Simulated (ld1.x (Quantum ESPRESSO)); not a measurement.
## Building the RRKJ potential for Ta (Z = 73) (PW91, fully relativistic).

Ta, norm-conserving RRKJ (Kleinman–Bylander form), made with ld1.x (Quantum ESPRESSO) 7.5 (PW91, fully relativistic). Core [Xe], reference 4f13 5d4 6s2 6p0. Waves: 6p (bound, empty): rc 3.20 bohr; 5d (bound): rc 2.55 bohr; 4f (bound): rc 0.90 bohr; 6s (bound): rc 2.70 bohr. Local part: the s channel. Core correction: a·sin(br)/r model core inside 0.70 bohr.

Open shells are filled in proportion to 2j + 1 (rel_dist='average').

All-electron outer shells of the reference configuration (PW91, scalar-relativistic, ld1.x):

```csv
shell,level (eV),outermost node (bohr),outermost maximum (bohr)
5s,-77.07,0.54,0.98
5p,-42.43,0.58,1.10
4f,-33.17,–,0.44
6s,-5.65,1.30,2.68
5d,-4.66,0.64,1.51
6p,-1.41,1.56,3.75
```

(1) Does the generator finish with these settings?

## Answers

(1) No. ld1.x (Quantum ESPRESSO) 7.5 stopped with "compute_phi: phi has nodes before r_c": the RRKJ expansion in Bessel functions gave a pseudo-wave with a node inside its radius. Before that it printed "This function has    1 nodes for 0 < r <    3.188".

Timing: the run behind this lasted 0.26 s of wall time on one thread (processor not recorded).
